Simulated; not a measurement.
Rn21+, 65 electrons, occupied as [Kr] 4d10 4f14 5s2 5p3.

Method: Dirac Kohn-Sham, PBE, spin-unpolarised, spherical densities, finite nucleus; open shells fill j = l - 1/2 first; Fermi nuclear charge, rms radius 5.6915 fm; computed with a radial shooting solver on a logarithmic mesh with Libxc functionals.

Energy parts (eV):
| part | energy |
|---|---|
| total | -638017.81 |
| kinetic | 756599.10 |
| electron-nucleus | -1593258.97 |
| Hartree | 209677.18 |
| exchange-correlation | -11035.12 |

Orbitals (lengths in bohr, moments of r in powers of bohr):
orbital  occ.  eigenvalue (eV)  <1/r>  small-component weight
1s1/2       2        -98862.29  109.2                1.09e-01
2s1/2       2        -18396.60  27.24                2.54e-02
2p1/2       2        -17730.07  27.21                2.55e-02
2p3/2       4        -14978.49  21.09                2.21e-02
3s1/2       2        -4878.788  9.977                8.62e-03
3p1/2       2        -4574.337  9.892                8.57e-03
3p3/2       4        -3950.918  8.283                7.58e-03
3d3/2       4        -3453.796  8.186                7.47e-03
3d5/2       6        -3323.050  7.840                7.22e-03
4s1/2       2        -1525.233  4.274                3.06e-03
4p1/2       2        -1390.275  4.168                2.96e-03
4p3/2       4        -1231.867  3.616                2.59e-03
4d3/2       4        -1012.408  3.435                2.39e-03
4d5/2       6        -982.5716  3.316                2.30e-03
4f5/2       6        -695.5029  3.039                1.97e-03
4f7/2       8        -688.0820  2.995                1.93e-03
5s1/2       2        -642.1679  1.983                1.06e-03
5p1/2       2        -588.6377  1.899                9.98e-04
5p3/2       1        -545.8204  1.720                9.03e-04

The highest occupied level is 5p3/2 at -545.82 eV. The electron density at the nucleus is 3.761e+06 e/bohr^3. For comparison, the ionisation energy in NIST's Atomic Spectra Database is 580 eV (theoretical). In exact Kohn-Sham theory the highest level is minus the ionisation energy, but local and semilocal functionals leave it too shallow, through self-interaction and a potential that decays too fast; potentials with the right tail come closer. The density falls to 0.001 e/bohr^3 at r = 1.66 bohr.

Beside tabulated values, note that spin-unpolarised runs miss the spin-polarisation part of the exchange energy of open shells.

Run time: the calculation behind this needed 0.13 s of wall time on one thread (processor not recorded).
